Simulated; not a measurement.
The same group exchange along the group Ti, Zr, Hf.

Isolated molecules relaxed with PBE0-D4/def2-TZVP; ΔE leaves out vibrations. CCSD(T)/CBS is the MP2 limit (def2-TZVPP, def2-QZVPP) plus CCSD(T) − MP2 in def2-TZVPP, frozen cores. This one scheme is used for every species. Functionals use def2-TZVPP. B3LYP here is the variant with VWN-RPA as its local correlation; programs differ in this. def2 core potentials past Kr. For Hf, Ti, Zr outer-core shells are correlated without core-valence functions, which leaves a few kJ/mol of doubt a bond. Scalar relativity is left out up to krypton.

```json
{"reaction": "`[CH3][Ti]([F])([F])[F]` + CH₄ → `[CH3][Ti]([CH3])([F])[F]` + H–F", "B3LYP-D4 (kJ/mol)": "218", "CCSD(T)/CBS(def2) (kJ/mol)": "203"}
{"reaction": "`[CH3][Zr]([F])([F])[F]` + CH₄ → `[CH3][Zr]([CH3])([F])[F]` + H–F", "B3LYP-D4 (kJ/mol)": "241", "CCSD(T)/CBS(def2) (kJ/mol)": "228"}
{"reaction": "`[CH3][Hf]([F])([F])[F]` + CH₄ → `[CH3][Hf]([CH3])([F])[F]` + H–F", "B3LYP-D4 (kJ/mol)": "239", "CCSD(T)/CBS(def2) (kJ/mol)": "226"}
```

Largest T1 diagnostic: 0.022, for `[CH3][Ti]([F])([F])[F]`.

Wall times of runs on species here (2 to 11 atoms): PBE0-D4/def2-TZVPP single point (8 runs), 0.15 to 4.3 s each; CCSD(T)/def2-TZVPP single point (8 runs), 0.25 s to 7.5 min each. They ran on 2 to 4 threads of various Arm Neoverse and Intel Xeon processors (where recorded). Some hosts were shared, so the times are rough. The program was a development build.
